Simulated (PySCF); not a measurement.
C4H12F2In2, charge +1, quartet, at a GFN2-xTB geometry of the parent state (such geometries of metal compounds can be far from the true shape) (a state made from the parent by changing its charge; the spin is typed, not shown lowest) (core potentials on In); DF-HF/def2-SVP run with PySCF.

Input for PySCF:
```python
from pyscf import gto, scf

mol = gto.Mole()
mol.atom = '''
    In    1.790358    0.022370    0.004458
    In   -1.791041   -0.022269   -0.004849
    F    -0.021930    1.431875   -0.001116
    C     2.172179    0.035975    2.198586
    H     1.956269   -0.960250    2.574404
    H     1.482509    0.760454    2.622489
    H     3.200461    0.311951    2.413098
    C     2.172284    0.019434   -2.189833
    H     1.943029   -0.976018   -2.559827
    H     3.204218    0.280286   -2.405978
    H     1.492410    0.750527   -2.618288
    F     0.021578   -1.432201    0.009201
    C    -2.183980   -0.020452    2.187396
    H    -3.201346   -0.335607    2.400537
    H    -2.010964    0.988417    2.551611
    H    -1.467554   -0.710681    2.624052
    C    -2.156806   -0.035270   -2.201899
    H    -1.456678   -0.752300   -2.621489
    H    -1.947130    0.963687   -2.574164
    H    -3.180658   -0.320608   -2.425507
'''
mol.basis = 'def2-svp'
mol.ecp = {'In': 'def2-svp'}
mol.charge = 1
mol.spin = 3
mol.verbose = 4
mol.build()

mf = scf.ROHF(mol)
mf = mf.density_fit(auxbasis='def2-universal-jkfit')
mf.kernel()
mf.analyze()
```

**Question.** Predict the main parts of the log of this PySCF run.

**Answer.** 
```
PySCF version 2.14.0

[INPUT] verbose = 4
[INPUT] num. atoms = 20
[INPUT] num. electrons = 95
[INPUT] charge = 1
[INPUT] spin (= nelec alpha-beta = 2S) = 3
[INPUT] symmetry False subgroup None
[INPUT] Mole.unit = angstrom
[INPUT] Symbol           X                Y                Z      unit          X                Y                Z       unit  Magmom
[...]
nuclear repulsion = 697.54688611192
number of shells = 92
number of NR pGTOs = 350
number of NR cGTOs = 196
basis = def2-svp
ecp = {'In': 'def2-svp'}

******** <class 'pyscf.df.df_jk.DFROHF'> ********
method = DFROHF
initial guess = minao
damping factor = 0
level_shift factor = 0
DIIS = <class 'pyscf.scf.diis.CDIIS'>
diis_start_cycle = 1
diis_space = 8
diis_damp = 0
SCF conv_tol = 1e-09
SCF conv_tol_grad = None
SCF max_cycles = 50
direct_scf = False
num. doubly occ = 46  num. singly occ = 3
Set gradient conv threshold to 3.16228e-05
******** <class 'pyscf.df.df.DF'> ********
auxbasis = def2-universal-jkfit
init E= -691.258238014592
[...]
cycle= 1 E= -733.598039582732  delta_E= -42.3  |g|= 2.19  |ddm|= 12.2
[...]
cycle= 2 E= -733.35157837157  delta_E= 0.246  |g|= 2.19  |ddm|= 7.18
[...]
cycle= 3 E= -734.827716361444  delta_E= -1.48  |g|= 0.976  |ddm|= 3.72
[...]
cycle= 4 E= -734.997925842086  delta_E= -0.17  |g|= 0.324  |ddm|= 0.997
[...]
cycle= 5 E= -735.034150235164  delta_E= -0.0362  |g|= 0.0739  |ddm|= 0.879
[...]
cycle= 6 E= -735.037847929188  delta_E= -0.0037  |g|= 0.017  |ddm|= 0.345
[...]
cycle= 7 E= -735.038122272978  delta_E= -0.000274  |g|= 0.00747  |ddm|= 0.0809
[...]
cycle= 8 E= -735.038228297427  delta_E= -0.000106  |g|= 0.00637  |ddm|= 0.0567
[...]
cycle= 9 E= -735.038245225422  delta_E= -1.69e-05  |g|= 0.00652  |ddm|= 0.00927
[...]
cycle= 10 E= -735.038169737908  delta_E= 7.55e-05  |g|= 0.00414  |ddm|= 0.0571
[...]
cycle= 11 E= -735.038140457981  delta_E= 2.93e-05  |g|= 0.0015  |ddm|= 0.0613
[...]
cycle= 12 E= -735.038141850236  delta_E= -1.39e-06  |g|= 0.000444  |ddm|= 0.016
[...]
cycle= 13 E= -735.038142184767  delta_E= -3.35e-07  |g|= 0.00032  |ddm|= 0.00564
[...]
cycle= 14 E= -735.03814231933  delta_E= -1.35e-07  |g|= 0.000248  |ddm|= 0.00367
[...]
cycle= 15 E= -735.038142453274  delta_E= -1.34e-07  |g|= 0.000264  |ddm|= 0.00155
[...]
cycle= 16 E= -735.038142152799  delta_E= 3e-07  |g|= 0.000224  |ddm|= 0.00189
[...]
cycle= 17 E= -735.038141829678  delta_E= 3.23e-07  |g|= 0.000102  |ddm|= 0.00364
[...]
cycle= 18 E= -735.038141811181  delta_E= 1.85e-08  |g|= 5.42e-05  |ddm|= 0.000964
[...]
cycle= 19 E= -735.038141815898  delta_E= -4.72e-09  |g|= 5.13e-05  |ddm|= 0.000689
[...]
cycle= 20 E= -735.038141809878  delta_E= 6.02e-09  |g|= 4.81e-05  |ddm|= 0.000389
[...]
cycle= 21 E= -735.038141800185  delta_E= 9.69e-09  |g|= 3.69e-05  |ddm|= 0.000483
[...]
cycle= 22 E= -735.038141795251  delta_E= 4.93e-09  |g|= 1.96e-05  |ddm|= 0.000386
[...]
cycle= 23 E= -735.038141793839  delta_E= 1.41e-09  |g|= 7.29e-06  |ddm|= 0.000243
[...]
cycle= 24 E= -735.038141793795  delta_E= 4.41e-11  |g|= 2.62e-06  |ddm|= 0.00012
[...]
Extra cycle  E= -735.038141793798  delta_E= -2.96e-12  |g|= 1.58e-06  |ddm|= 7.49e-06
converged SCF energy = -735.038141793798
**** SCF Summaries ****
Total Energy =                        -735.038141793797536
Nuclear Repulsion Energy =             697.546886111919889
One-electron Energy =                -2537.874943639349112
Two-electron Energy =                 1105.289915733631688
Two-electron Coulomb Energy =         1181.840536845269753
DFT Exchange-Correlation Energy =      -76.550621111638065
HOMO-LUMO gap [eV] =                     1.391072277592984
**** MO energy ****
                Roothaan           | alpha              | beta
[...]
WARN: System has nonzero charge 1; the dipole moment is origin-dependent.
Location of origin: [0. 0. 0.]

Dipole moment(X, Y, Z, Debye): -0.02902, -0.00024, -0.02133
```
